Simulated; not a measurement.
Reaction (substitution at a C–Se bond): `C#C[SeH]` + `O=CO` → `C#COC=O` + H₂Se

Program: an electronic-structure code. Geometries: PBE0-D4/def2-TZVP. ΔE: electronic, gas phase. CBS: MP2 limit from def2 TZ/QZ plus the TZ coupled-cluster correction, frozen cores. This one scheme is used for every species. Functionals use def2-TZVPP. For Se outer-core shells are correlated without core-valence functions, which leaves a few kJ/mol of doubt a bond. Scalar relativity is left out up to krypton. Each species was taken in one conformer, which may not be the lowest.

```
   level  ΔE (kJ/mol)
 BLYP-D4         71.4
PBE-QIDH         81.7
```

(1) What does CCSD(T)/CBS give? (An estimate is asked.)

Largest T1 diagnostic among the species: 0.016.

Answers

(1) The program gave: +82.0 kJ/mol. The listed levels differ from it by -10.6, -0.3 kJ/mol.

Leaving LDA and LC-ωPBE aside and taking each functional with its dispersion term where it has one, the values, not all of them listed here, spread over 11.0 kJ/mol, from CAM-B3LYP-D4 to PBE-QIDH. LDA lies −10.1 kJ/mol from PBE without D4. In def2-TZVPP, CCSD(T) changes the Hartree–Fock value by +7.3 kJ/mol (the triples alone add +0.7 kJ/mol) and MP2 changes it by +14.7 kJ/mol. At CCSD(T), def2-SVP lies −19.1 kJ/mol from the extrapolated value and def2-TZVPP −0.1 kJ/mol.

CCSD(T)/CBS has its own doubt, a few kJ/mol and more with outer-core shells, so smaller differences from it don't rank the levels.

Wall times of runs on species here (3 to 7 atoms): BLYP-D4/def2-TZVPP single point (4 runs), 0.5 to 4.1 s each; LC-wPBE/def2-TZVPP single point (4 runs), 0.72 to 4.8 s each; B3LYP-D4/def2-TZVPP single point (4 runs), 0.81 to 6.5 s each; PBE0-D4/def2-TZVP vibrational analysis (3 runs), 4.5 to 51 s each. They ran on 2 threads of various AMD EPYC processors (where recorded). Some hosts were shared with other jobs. The program was a development build.
